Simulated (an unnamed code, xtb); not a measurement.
PBE against PBE0 for C2H4Ge (SMILES C#[C][GeH3]), multiplicity 1. Each level is taken at its own relaxed geometries (xtb for GFN2-xTB; the unnamed code for the rest; where no basis is named, def2-TZVP; correlated levels with the program's default frozen cores; DFT functionals carry a dispersion term only where D3 is named).

The structure compared is the lowest at PBE0 among those that both levels reach and that pass the checks made (modes over 15 cm⁻¹, clear bonding, no singlet with degenerate open orbitals and, where defined, T1 under 0.022 for singlets or 0.03 for open shells and <S²> within 0.1 of the pure value). Its geometry at PBE0:

```xyz
7

C      1.9855     0.0000     0.2572
C      0.7920     0.0000     0.0914
Ge    -1.0897     0.0000    -0.1702
H      3.0413     0.0000     0.4039
H     -1.4763     1.2577    -0.9570
H     -1.4763    -1.2577    -0.9570
H     -1.7763     0.0000     1.2006
```
Charge 0, spin multiplicity 1.

```tsv
quantity	GFN2-xTB	PBE	PBE0	MP2
mean C–C bond (Å)	1.203	___	1.205	1.221
mean C–Ge bond (Å)	1.890	___	1.900	1.898
mean C–H bond (Å)	1.053	___	1.066	1.066
mean Ge–H bond (Å)	1.491	___	1.533	1.524
highest mode (cm⁻¹)	3346	___	3466	3463
harmonic zero-point energy (kcal/mol)	25.15	___	26.34	26.56
```

Question: Estimate the withheld PBE values from the levels shown.

Answer: 
- mean C–C bond (Å), PBE: 1.216
- mean C–Ge bond (Å), PBE: 1.907
- mean C–H bond (Å), PBE: 1.072
- mean Ge–H bond (Å), PBE: 1.543
- highest mode (cm⁻¹), PBE: 3384
- harmonic zero-point energy (kcal/mol), PBE: 25.37

PBE − PBE0: mean C–C bond (Å) +0.011; mean C–Ge bond (Å) +0.007; mean C–H bond (Å) +0.006; mean Ge–H bond (Å) +0.010; highest mode (cm⁻¹) -83; harmonic zero-point energy (kcal/mol) -0.97.

The ab initio and DFT runs are restricted. MP2 started from a stationary point reached with PBE0/def2-TZVP. Only some starts were tried; other isomers or loose complexes may lie lower. Modes are matched by rank, not by symmetry. 

PBE0 is itself an approximate functional, so these are differences between two approximations. Differences are taken before rounding.
Bonds are judged by distance (1.2 times the sum of covalent radii, 1.32 for bridging hydrogen, 1.5 where pieces are held stiffly; atoms across a flat four-ring of two O, N, S or halogen bridges, and doubly bridged s-block atoms, are not joined).
